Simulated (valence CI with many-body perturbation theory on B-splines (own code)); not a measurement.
**Level structure of Bk²⁶⁺**

Level of theory: configuration interaction combined with many-body perturbation theory (CI+MBPT): three valence electrons over a frozen Dirac-Fock core [Xe] 4f14, a basis of 7 s, 7 p, 8 d, 6 f, 4 g, 1 h functions for each j, with the one-electron correlation potential Σ1, the two-electron term Σ2, the three-electron term Σ3, Breit, model QED; selected CI, second order for the rest, scaled by the run's own slope (own B-spline code, finite nucleus).

The last digits are not significant, and no measured levels were compared; by estimate large intervals hold to a few tenths of a per cent, small ones and those within an open d or f shell to about a per cent. Excitations out of the core, of the other parity, are not computed and may begin above about 91.2 eV (a cautious bound); beyond it only levels of the ground parity were kept, without lifetimes.

Levels 1 to 22 of 22, with energies above the lowest level, (5d3/2^3) J=3/2. "Leading %" is the weight of the configuration and term that name the level; weights of strongly mixed levels are sums over their largest components and can fall short. In the jj column 3d3/2^4 stands for four electrons in 3d with j = 3/2.

```
No.  Configuration  Term     J  E (cm⁻¹)  Leading %             Leading jj  Second component
  1            5d3    4F   3/2         0         46         5d3/2^3 (98 %)       38 % 5d3 2D
  2            5d3    4F   5/2    108160         83   5d3/2^2 5d5/2 (99 %)       16 % 5d3 2D
  3            5d3    4P   3/2    119430         39   5d3/2^2 5d5/2 (98 %)       31 % 5d3 4F
  4            5d3    2G   7/2    128710         49   5d3/2^2 5d5/2 (97 %)       33 % 5d3 4F
  5            5d3    2H   9/2    129750         46   5d3/2^2 5d5/2 (99 %)       41 % 5d3 2G
  6            5d3    4P   1/2    129920         58  5d3/2^2 5d5/2 (100 %)       42 % 5d3 2P
  7            5d3    2D   5/2    173250         42   5d3/2^2 5d5/2 (95 %)       35 % 5d3 4P
  8            5d3    4F   7/2    234670         65   5d3/2 5d5/2^2 (98 %)       32 % 5d3 2G
  9            5d3    4F   9/2    244340         51   5d3/2 5d5/2^2 (98 %)       41 % 5d3 2H
 10            5d3    4P   3/2    252310         41   5d3/2 5d5/2^2 (99 %)       38 % 5d3 2D
 11            5d3    2P   1/2    257900         58  5d3/2 5d5/2^2 (100 %)       42 % 5d3 4P
 12            5d3    4P   5/2    260470         40   5d3/2 5d5/2^2 (95 %)       36 % 5d3 2D
 13            5d3    2H  11/2    263410        100  5d3/2 5d5/2^2 (100 %)                  
 14            5d3    2D   5/2    277370         46   5d3/2 5d5/2^2 (98 %)       40 % 5d3 2F
 15            5d3    2F   7/2    279240         79   5d3/2 5d5/2^2 (98 %)       19 % 5d3 2G
 16            5d3    2D   3/2    316340         78   5d3/2 5d5/2^2 (95 %)       17 % 5d3 2P
 17            5d3    2G   9/2    370160         50         5d5/2^3 (98 %)       37 % 5d3 4F
 18            5d3    2D   3/2    395090         44         5d5/2^3 (96 %)       40 % 5d3 2P
 19            5d3    2D   5/2    415680         60         5d5/2^3 (96 %)       22 % 5d3 2F
 20         5d2 6s    4F   3/2   1367000         76      5d3/2^2 6s (99 %)    21 % 5d2 6s 2D
 21         5d2 6s    4F   5/2   1373600         38      5d3/2^2 6s (99 %)    35 % 5d2 6s 2F
 22         5d2 6s    4P   1/2   1412700         53      5d3/2^2 6s (98 %)    28 % 5d2 6s 2S
```

The ionisation energy to 5d2 3F_2 of the next ion comes out as 734.39 eV (NIST: 733 ± 4 eV (theoretical)). All 22 levels together are meant to be complete up to 735430 cm⁻¹.

Timing: the run behind this took 68 s on one thread of Intel Xeon at 2.3 GHz. The host was shared with other jobs.
